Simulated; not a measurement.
Results of a calculation; reference values are marked as such.
All-electron atom: Lr50+ in [Kr] 4d10 5s2 5p5 (not the ground configuration). Level of theory: Dirac Kohn-Sham, PBE, spin-unpolarised, spherical densities, finite nucleus; open shells are shared between the two j in proportion to 2j + 1; Fermi nuclear charge, rms radius 5.95 fm (estimated from 0.836 A^(1/3) + 0.57 fm) (a radial shooting solver on a logarithmic mesh with Libxc functionals).

Spin-orbit splittings of the eigenvalues, e(l+1/2) - e(l-1/2), with zeta = 2 splitting/(2l+1) and mean radii in bohr:

| shell | occ. | splitting (eV) | zeta (eV) | <r> j=l-1/2 | <r> j=l+1/2 |
|---|---|---|---|---|---|
| 2p | 6 | 6822 | 4548 | 0.03735 | 0.04920 |
| 3p | 6 | 1641 | 1094 | 0.1143 | 0.1348 |
| 3d | 10 | 307.9 | 123.2 | 0.1155 | 0.1213 |
| 4p | 6 | 520.6 | 347.1 | 0.2478 | 0.2803 |
| 4d | 10 | 97.28 | 38.91 | 0.2683 | 0.2769 |
| 5p | 5 | 205.2 | 136.8 | 0.4512 | 0.4961 |

Run time: the calculation behind this took 0.22 s on one thread (processor not recorded).
